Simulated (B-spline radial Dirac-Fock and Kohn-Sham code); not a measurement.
## Magnetic form factor of the 3d shell of Am⁷⁵⁺

System: americium as Am⁷⁵⁺ in the configuration [Ar] 3d2.

Input file task.json (cfg lists n, l and occupation; rrms is the nuclear radius in fm):

```json
{"items": [{
  "Z": 95,
  "q": 75,
  "cfg": [[1, 0, 2], [2, 0, 2], [2, 1, 6], [3, 0, 2], [3, 1, 6], [3, 2, 2]],
  "A": 243,
  "rrms": 5.9048,
  "do": ["scatter"],
  "s": [0.0, 0.09, 0.11, 0.13, 0.16, 0.2, 0.25, 0.3, 0.37, 0.45, 0.55, 0.67, 0.82, 1.01, 1.23, 1.5, 1.84, 2.25, 2.75, 3.36, 4.11, 5.02, 6.14],
  "pz": [0, 0.1, 0.15, 0.21, 0.31, 0.44, 0.64, 0.93, 1.4, 2.0, 2.9, 4.1, 6.0, 8.7, 13.0, 18.0, 27.0, 39.0, 56.0, 81.0, 120.0],
  "hv_scatter": [1000, 5000, 8047.8, 17479.3, 20000, 50000, 100000, 500000]
}]}
```

Command: `python xray_run.py task.json out`

Method: relativistic Hartree-Fock (Dirac-Fock) wave functions, averaged over the configuration. Computed with a radial atomic solver. ⟨j_K⟩ is the integral of the 3d radial density with the spherical Bessel function j_K(4πsr), s = sin θ/λ.

```
s (Å⁻¹)    ⟨j0⟩    ⟨j2⟩    ⟨j4⟩
      0  1.0000  0.0000  0.0000
   0.09  0.9990  0.0004  0.0000
   0.11  0.9985  0.0006  0.0000
   0.13  0.9978  0.0009  0.0000
   0.16  0.9967  0.0013  0.0000
    0.2  0.9949  0.0020  0.0000
   0.25  0.9920  0.0032  0.0000
    0.3  0.9886  0.0046  0.0000
   0.37  0.9826  0.0069  0.0000
   0.45  0.9744  0.0102  0.0000
   0.55  0.9620  0.0151  0.0001
   0.67  0.9442  0.0221  0.0002
   0.82  0.9175  0.0324  0.0004
   1.01  0.8776  0.0476  0.0010
   1.23  0.8239  0.0676  0.0021
    1.5  0.7496  0.0941  0.0043
```

Radial moments of the shell: ⟨r²⟩ = 0.01736, ⟨r⁴⟩ = 0.0005018, ⟨r⁶⟩ = 2.175e-05 in powers of bohr.
